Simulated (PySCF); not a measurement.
AlFH4OSi, SMILES [OH][Al]([F])[SiH3]. Atoms are numbered in the order given.

```xyz
8

Al    -0.4339     0.2256    -0.2521
F     -1.7221    -0.7011    -0.7689
O     -0.4779     1.8974    -0.5184
H     -1.1768     2.3961    -0.9453
Si     1.4653    -0.7948     0.8570
H      2.4750     0.2374     1.2439
H      2.1250    -1.7914    -0.0446
H      1.0256    -1.5177     2.0920
```
Charge 0, spin multiplicity 1.

The structure is a stationary point at PBE0-D3(BJ)/def2-SVP. Other conformers were not sampled.

All values below come from HF/def2-TZVP run with PySCF.

ESP charges are fitted to the potential on shells at 1.4 to 2.0 van der Waals radii. Atomic charges (e):

```tsv
atom	Mulliken	ESP fit	meta-Löwdin	Löwdin	IAO
Al1	0.96	[?]	1.18	0.06	1.29
F2	-0.46	-0.53	-0.61	-0.10	-0.64
O3	-0.68	[?]	-0.84	-0.17	-0.90
H4	0.34	[?]	0.35	0.18	0.37
Si5	-0.03	-0.11	0.25	0.15	0.31
H6	-0.04	-0.01	-0.11	-0.04	-0.14
H7	-0.04	-0.03	-0.11	-0.04	-0.14
H8	-0.04	-0.03	-0.11	-0.04	-0.15
```

Question: What belongs in the gaps? (An estimate is asked for; the answer gives what the named calculation found.)

Answer: 
- Al1, ESP fit: 1.19
- O3, ESP fit: -0.94
- H4, ESP fit: 0.47
